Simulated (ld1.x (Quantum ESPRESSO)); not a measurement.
# Scattering properties, TM semilocal potential for Am

- Element: Am
- Generator: ld1.x (Quantum ESPRESSO) 7.5
- Type: norm-conserving Troullier–Martins (semilocal form)
- Functional: LDA (PZ)
- Relativity: scalar-relativistic
- Frozen core: [Rn] 5f6
- Valence charge: 3
- Reference configuration: 6d1 7s2 7p0
- Partial waves: 7s (bound): rc 2.65 bohr; 6d (bound): rc 3.25 bohr; 7p (bound, empty): rc 3.50 bohr
- Local potential: the p channel
- Core correction: a·sin(br)/r model core inside 1.50 bohr

The phase is arctan(r·u′/u) with u = r·R(r), unwrapped; energies in Ry, scanned from -2 to 5 Ry. A pole is an energy at which the radial function vanishes at the test radius. The pseudo phase is shifted by a multiple of π to meet the all-electron one at the reference energy, and phase errors are pseudo minus all-electron; the curves can meet again beyond the range given. Levels narrower than the energy grid can be missing from the lists of poles.

Question: For each channel, where are the poles, and over which energies does the pseudopotential scatter like the atom?

Answer:

```csv
channel,radius (bohr),reference energy (Ry),"poles, all-electron","poles, pseudo",unbroken range about the reference energy with phases within 0.05 rad,phase error 1 Ry above the reference energy (rad)
s,3.82,-0.34,"0.55, 4.95","0.46, 1.91",below 0.7,-0.040
p,3.82,-0.09,"-1.84, 1.64","0.90, 3.07",-1.6 to 0.1,-0.186
d,3.82,-0.17,"0.18, 3.41","0.18, 3.25",below 1.3,-0.007
```

Phases in the p channel:

| E (Ry) | all-electron | pseudo |
| --- | --- | --- |
| -2.00 | 1.272 | -1.772 |
| -1.76 | -1.705 | -1.787 |
| -1.52 | -1.772 | -1.806 |
| -1.28 | -1.807 | -1.830 |
| -1.04 | -1.844 | -1.862 |
| -0.80 | -1.892 | -1.907 |
| -0.56 | -1.966 | -1.976 |
| -0.32 | -2.095 | -2.101 |
| -0.08 | -2.378 | -2.378 |
| 0.16 | -3.111 | -3.164 |
| 0.40 | -3.993 | -4.128 |
| 0.64 | -4.362 | -4.507 |
| 0.88 | -4.520 | -4.698 |
| 1.12 | -4.607 | -4.882 |
| 1.36 | -4.663 | -5.327 |
| 1.60 | -4.706 | -6.995 |
| 1.84 | -4.741 | -7.527 |
| 2.08 | -4.773 | -7.672 |
| 2.32 | -4.806 | -7.743 |
| 2.56 | -4.843 | -7.789 |
| 2.80 | -4.889 | -7.823 |
| 3.04 | -4.955 | -7.851 |
| 3.28 | -5.066 | -7.877 |
| 3.52 | -5.309 | -7.902 |
| 3.76 | -6.024 | -7.931 |
| 4.00 | -7.057 | -7.965 |
| 4.24 | -7.445 | -8.012 |
| 4.48 | -7.597 | -8.089 |
| 4.72 | -7.676 | -8.258 |
| 4.96 | -7.724 | -8.881 |

Run time: the run behind this took 3 s (wall time) on one thread (processor not recorded).
